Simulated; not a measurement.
Q: These are the eigenvalues of the occupied orbitals of an atom or ion with whole-number occupations (eV). Calculated with a radial shooting solver on a logarithmic mesh with Libxc functionals: Dirac Kohn-Sham, BLYP, spin-unpolarised, spherical densities, finite nucleus; Fermi nuclear charge, rms radius of each element as measured or else 0.836 A^(1/3) + 0.57 fm.

orbital  eigenvalue
1s1/2     -154289.7
2s1/2     -30968.50
2p1/2     -30072.65
2p3/2     -23240.44
3s1/2     -8832.607
3p1/2     -8410.093
3p3/2     -6786.044
3d3/2     -6124.020
3d5/2     -5819.221
4s1/2     -3098.911
4p1/2     -2899.182
4p3/2     -2445.096
4d3/2     -2131.310
4d5/2     -2051.265
4f5/2     -1640.035
4f7/2     -1616.924
5s1/2     -1410.987
5p1/2     -1322.482
5p3/2     -1178.913
5d3/2     -1042.751

Which element is it, and in what charge state? The configuration may be excited. Open shells, if any, fill j = l - 1/2 first.

A: Z = 103, lawrencium, charge +33: Lr33+ in [Xe] 4f14 5d2. The list shows which subshells hold electrons but not how many an open one holds; the 1s level, -5670 hartree, gives Z - s = 106.5 by -(Z - s)^2/2, which with screening and relativity narrows Z to a few neighbours, and the depths of the outer levels then fix element, charge and occupations together.

The run behind this took 0.15 s of wall time on one thread (processor not recorded).
